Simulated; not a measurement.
Reactions of C$_{2}$H$_{8}$AlClSi (`C[CH2][Al]([SiH3])[Cl]`).

Computed with an electronic-structure code on PBE0-D4/def2-TZVP structures; ΔE is electronic, products minus reactants. CCSD(T)/CBS adds triple-zeta CCSD(T) − MP2 to the extrapolated MP2 energy (def2 sets, frozen cores). This one scheme is used for every species. Triplets are unrestricted, without spin–orbit coupling. def2 core potentials past Kr. For Br, Ge, Sn outer-core shells are correlated without core-valence functions, which leaves a few kJ/mol of doubt a bond. Scalar relativity is left out up to krypton. One conformer a species, not always the lowest.

**Question.** Order these by ΔE at CCSD(T)/CBS, lowest first. (An estimate is asked.)
A. `C[CH2][Al]([SiH3])[Cl]` → `[CH3][Al]([SiH3])[Cl]` + `[CH2]` (triplet)
B. `C[CH2][Al]([SiH3])[Cl]` + `[F][Ge]([F])([F])[Br]` → `C[CH2][Al]([Cl])[Br]` + `[F][Ge]([F])([F])[SiH3]`
C. `C[CH2][Al]([SiH3])[Cl]` + HCl → `C[CH2][Al]([Cl])[Cl]` + SiH₄
D. `C[CH2][Al]([SiH3])[Cl]` + `CC(O)Cl` → `COC(C)Cl` + `[CH3][Al]([SiH3])[Cl]`
E. `C[CH2][Al]([SiH3])[Cl]` + `[SnH4]` → `[SiH3][Al]([Cl])[SnH3]` + `CC`
F. `C[CH2][Al]([SiH3])[Cl]` → `[SiH3][AlH][CH2]CCl`
G. `C[CH2][Al]([SiH3])[Cl]` + `[OH][Al]([F])[Cl]` → `[SiH3][Al]([Cl])[Cl]` + `C[CH2][Al]([OH])[F]`

**Answer.** C (-161.7 kJ/mol), B (-126.4 kJ/mol), E (-60.7 kJ/mol), G (-13.3 kJ/mol), D (+20.1 kJ/mol), F (+228.5 kJ/mol), A (+419.2 kJ/mol).

Largest T1 diagnostic: 0.013, for `[SnH4]`.

Wall times of runs on species here (2 to 13 atoms): PBE0-D4/def2-TZVP relaxation (18 runs), 0.65 to 84 s each; PBE0-D4/def2-TZVP vibrational analysis (16 runs), 1.5 s to 5.9 min each. They ran on 2 to 4 threads of various AMD EPYC, Arm Neoverse and Intel Xeon processors (where recorded). Some hosts were shared, and the program was a development build.
